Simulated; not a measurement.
Values are calculated unless marked as measured or tabulated.
Trend from V2+ to Db2+: ionisation energy by Delta-SCF between NIST ground configurations, and size. Level of theory: Dirac Kohn-Sham, PBEsol, spin-unpolarised, spherical densities, point nucleus; open shells are shared between the two j in proportion to 2j + 1 (a radial shooting solver on a logarithmic mesh with Libxc functionals).

species      configuration  configuration of the ion  IE (eV)  NIST (eV)       kind  outermost  <r> outermost (bohr)
V2+               [Ar] 3d3                  [Ar] 3d2   28.849     29.311       exp.      3d5/2                  1.32
Nb2+              [Kr] 4d3                  [Kr] 4d2   24.694     25.040  semi-emp.      4d5/2                  1.86
Ta2+         [Xe] 4f14 5d3             [Xe] 4f14 5d2   23.601         23     theory      5d5/2                  2.01
Db2+     [Rn] 5f14 6d2 7s1             [Rn] 5f14 6d2   24.561         23     theory      7s1/2                  2.75

Reference values: NIST Atomic Spectra Database (exp. = measured, semi-emp. = semi-empirical, theory = theoretical value adopted there). Spin polarisation and multiplet splitting are left out, so open shells lie too high by an amount that depends on their filling. Sharing an open shell by 2j + 1 raises it above the true ground level by a part of the spin-orbit splitting, which enters the differences from NIST.

Beside tabulated values, note that spin-unpolarised runs miss the spin-polarisation part of the exchange energy of open shells.

Cost: 8 timed runs behind this took 0.09 to 0.26 s of wall time each (median 0.17 s), on one thread (processor not recorded).
